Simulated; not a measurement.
**C2H10BNSi2: where a starting geometry ends**

The starting geometry of this gas-phase singlet was optimised with GFN2-xTB; its bonds are those of `B[SiH2]N[SiH2]C=C`.

```xyz
16

C     0.5135    0.8797   -2.0048
C     0.4561    2.2015   -1.9930
B    -0.6009   -0.7279    2.5400
N    -1.5217    0.6406    0.1209
Si   -2.0361    0.3555    1.7708
Si   -0.3693   -0.2577   -0.7923
H    -0.6672   -1.8956    2.5756
H     0.3489   -0.2435    3.0203
H    -3.3915   -0.2426    1.7172
H    -2.2831    1.7104    2.3109
H    -2.1005    1.2728   -0.4098
H     0.5510   -0.8005    0.2227
H    -0.9745   -1.3668   -1.5507
H     1.1166    0.3985   -2.7662
H     0.9811    2.8183   -2.7081
H    -0.1274    2.7303   -1.2558
```

Q: Where would you expect an optimisation with PBE-D3(BJ)/def2-SVP to take it?

A: New bonds form, giving a structure given below by its coordinates. Distances that change by over a tenth: Si6–H12 (1.47 → 1.90 Å). Contacts that close: B3–Si6 (3.37 → 2.13 Å), B3–H12 (2.59 → 1.26 Å), Si5–Si6 (3.12 → 2.52 Å).

The energy falls by 0.98 eV over 28 steps:

```
step  E − E(last) (eV)
   1             0.978
   4             0.493
   7             0.145
  10             0.036
  13             0.009
  16             0.006
  19             0.003
  22             0.001
  25             0.000
  28             0.000
```

Final geometry (Å):

```xyz
16

C     0.5684    0.7938   -1.4675
C     0.4001    2.1124   -1.6926
B    -0.2999   -0.7235    1.4767
N    -2.1679    0.6828   -0.2269
Si   -1.9284    0.5489    1.5124
Si   -0.7126   -0.2237   -0.5540
H    -0.6497   -1.8640    1.7232
H     0.3157   -0.1235    2.3509
H    -3.0380   -0.1270    2.2752
H    -1.6520    1.8728    2.1782
H    -2.8204    1.2005   -0.8176
H     0.6477   -0.7774    0.6535
H    -0.8996   -1.5602   -1.2128
H     1.4889    0.3010   -1.8347
H     1.1450    2.7220   -2.2327
H    -0.5023    2.6383   -1.3335
```

No frequencies were run, so the end isn't proven a minimum. Run with an electronic-structure code, 80 s on 2 threads of Arm Neoverse V2 (shared host).
